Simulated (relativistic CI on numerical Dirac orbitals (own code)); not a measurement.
# Pa5+: N4,5 absorption edge

Computed with this model: Dirac-Coulomb-Breit CI, orbitals from a KLI potential per configuration, a model potential for QED, valence Slater integrals scaled by 0.7, multiplet model of core-to-valence dipole absorption; configurations [Xe] 4f14 5d10 6s2 6p6 → [Kr] 4d9 4f14 5s2 5p6 5d10 5f 6s2 6p6; 80 K; Lorentzian 1.8 eV and Gaussian 0.5 eV FWHM. Energies are those of the free ion, without screening or charge transfer. The branching ratio is the share of the lower-energy edge in the whole absorption, uncertain by about 0.02 where the edges overlap. S is read from ⟨S²⟩ = S(S + 1).

free ion: ground-state S = 0.00, centroid 729.12 eV, branching ratio 0.649. Peaks (eV, height): 715.5 (100), 754.5 (55).

The statistical ratio of this edge is 3/5 = 0.600. Values above it arise where the holes sit mainly in the j = l + 1/2 valence subshell or the ground state has high spin; values below it where core-valence Coulomb terms move weight to the upper edge, as in nearly empty shells. At deep edges of heavy elements the radial integrals of the two core levels differ, which raises the baseline.

Strongest unbroadened transitions for free ion:

| Energy (eV) | Relative strength |
| --- | --- |
| 713.92 | 0.1 |
| 715.41 | 100.0 |
| 754.44 | 54.2 |
